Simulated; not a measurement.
A set of 12 reactions (ligand exchange), with CCSD(T)/CBS values in kJ/mol:

```
                                                                        reaction      ΔE
                            `C[SiH2][NH][ZnH]` + `BS` → `B[S][ZnH]` + `C[SiH2]N`   -52.9
             `F[CH]([SiH3])[GeH3]` + `NC(=O)S` → `O=C(S)[NH][GeH3]` + `FC[SiH3]`   -46.8
                                `[NH2][GeH2][Cl]` + H–F → `[NH2][GeH2][F]` + HCl    12.8
                        `[OH][InH2]` + `B[SiH](F)S` → `B[SiH](F)[S][InH2]` + H₂O  -106.5
                               `CB[CH2][AlH2]` + `NCS` → `CBSCN` + `[CH3][AlH2]`   -77.0
                                `C=CN[CH2][GaH2]` + H₂S → `[SH][GaH2]` + `C=CNC`   -79.6
      `BSC(O)OC` + `[CH3][Al]([CH3])[NH2]` → `B[NH][Al]([CH3])[CH3]` + `COC(O)S`   -21.4
`BC[SiH2][NH][AlH2]` + `[CH3][AlH][OH]` → `B[O][AlH][CH3]` + `C[SiH2][NH][AlH2]`  -122.1
    `F[CH]([SiH3])[GeH3]` + `OC1[SiH2]S1` → `[SiH3]OC1[SiH2]S1` + `F[CH2][GeH3]`   -92.3
       `[SiH3]/C=C/C[SiH3]` + `N[SiH](O)Cl` → `N[SiH](Cl)O[SiH3]` + `C=CC[SiH3]`   -98.9
          `B[Si](B)(C)[SiH3]` + `C1N[SiH2]1` → `BN1C[SiH2]1` + `B[SiH](C)[SiH3]`  -123.5
                              `BCBS` + `[OH][AlH][Cl]` → `SB[O][AlH][Cl]` + `BC`  -102.5
```

Computed with an electronic-structure code on PBE0-D4/def2-TZVP structures; ΔE is electronic, products minus reactants. CBS: MP2 limit from def2 TZ/QZ plus the TZ coupled-cluster correction, frozen cores. This one scheme is used for every species. DFT in def2-TZVPP. B3LYP here is the variant with VWN-RPA as its local correlation; programs differ in this. def2 core potentials past Kr. For Ga, Ge, In outer-core shells are correlated without core-valence functions, which leaves a few kJ/mol of doubt a bond. Scalar relativity is left out up to krypton. Each species was taken in one conformer, which may not be the lowest. Close contacts that the SMILES don't draw, and that count in the energies: S···B 2.08 Å in `B[SiH](F)S`; S···B 2.09 Å in `B[SiH](F)[S][InH2]`; H···B 1.31 Å in `B[Si](B)(C)[SiH3]`.

Give the mean, mean absolute and largest difference (level minus CCSD(T)/CBS, kJ/mol) for: PBE-D4, r2SCAN-D4, PBE0-D4, B3LYP-D4, ωB97M-V, PBE, r2SCAN, B3LYP, HF/def2-TZVPP, SCS-MP2/def2-TZVPP, CCSD/def2-TZVPP, HF/def2-QZVPP, MP2/def2-QZVPP, MP2/CBS(def2). (An estimate is asked.)

The calculation gave: 
```csv
level,mean,mean absolute,largest
PBE-D4,10.2,11.5,51.5
r2SCAN-D4,3.6,6.3,28.9
PBE0-D4,5.0,6.5,30.6
B3LYP-D4,-2.4,7.2,25.0
ωB97M-V,0.6,3.2,15.3
PBE,9.1,11.9,47.0
r2SCAN,3.4,6.5,28.1
B3LYP,-4.2,10.3,36.9
HF/def2-TZVPP,-24.2,29.7,-141.8
SCS-MP2/def2-TZVPP,-4.0,6.9,-20.9
CCSD/def2-TZVPP,-3.8,6.6,-27.0
HF/def2-QZVPP,-24.7,30.6,-142.0
MP2/def2-QZVPP,0.7,3.8,13.8
MP2/CBS(def2),1.1,4.1,16.1
```

The largest T1 diagnostic in the set is 0.017, for `[OH][InH2]` (customary mark 0.02).

CCSD(T)/CBS is a level of theory with its own doubt, and the functionals carry their triple-zeta basis error, so these figures describe this set and don't rank the functionals.

Wall times of runs on species here (2 to 15 atoms): PBE-D4/def2-TZVPP single point (47 runs), 0.2 to 10 s each on 2 to 4 threads, plus one NVIDIA H100 GPU for 3 of the runs; B3LYP-D4/def2-TZVPP single point (47 runs), 0.25 to 13 s each on 2 to 4 threads, plus one NVIDIA H100 GPU for 3 of the runs; B97M-V/def2-TZVPP single point (37 runs), 0.45 to 24 s each on 2 to 4 threads, plus one NVIDIA H100 GPU for one of the runs; wB97M-V/def2-TZVPP single point (47 runs), 0.55 to 32 s each on 2 to 4 threads, plus one NVIDIA H100 GPU for 3 of the runs; PBE0-D4/def2-TZVP relaxation (47 runs), 0.6 s to 5.3 min each on 2 to 4 threads, plus one NVIDIA H100 GPU for 3 of the runs; PBE0-D4/def2-TZVP vibrational analysis (37 runs), 0.8 s to 5.5 min each on 2 to 4 threads, plus one NVIDIA H100 GPU for one of the runs. They ran on various AMD EPYC, Arm Neoverse and Intel Xeon processors (where recorded). Some hosts and some GPUs were shared with other jobs. The program was a development build.
